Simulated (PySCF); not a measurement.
H4AlFO2Si (SMILES [OH][Al]([OH])[SiH2]F), singlet, geometry from GFN2-xTB (such geometries of metal compounds can be far from the true shape).

PySCF was given this input:
```python
from pyscf import gto, scf, dft, solvent

mol = gto.M(
    atom='''
Si   -1.468325    0.064231   -0.102279
F    -1.781279   -1.365417   -0.802784
Al    0.903171    0.276965    0.210098
O     1.291033    1.682144    0.984751
O     1.878605   -0.931230   -0.344106
H    -2.144332    0.979430   -1.034484
H    -2.329881   -0.020731    1.086846
H     1.566835    2.473077    1.425781
H     2.397108   -1.650122   -0.677606
''',
    basis='6-31g',
    charge=0,
    spin=0,
    verbose=4,
)

mf = dft.RKS(mol)
mf.xc = 'pbe'
mf = mf.PCM()
mf.with_solvent.method = 'IEF-PCM'
mf.with_solvent.eps = 32.613
mf.with_solvent.r_probe = 0.5
mf.kernel()
```

Problem. Estimate the nuclear repulsion energy that PBE/6-31G, IEF-PCM(methanol) in PySCF returns for this input.

Solution. 275.6847 Eh

Problem. What dipole moment does PBE/6-31G, IEF-PCM(methanol) give?

Solution. 3.74 D

Problem. Estimate the number of basis functions that PBE/6-31G, IEF-PCM(methanol) returns for this input.

Solution. 61

Problem. Roughly what does it cost on one core?

Solution. about 18 core-seconds (a rough figure).
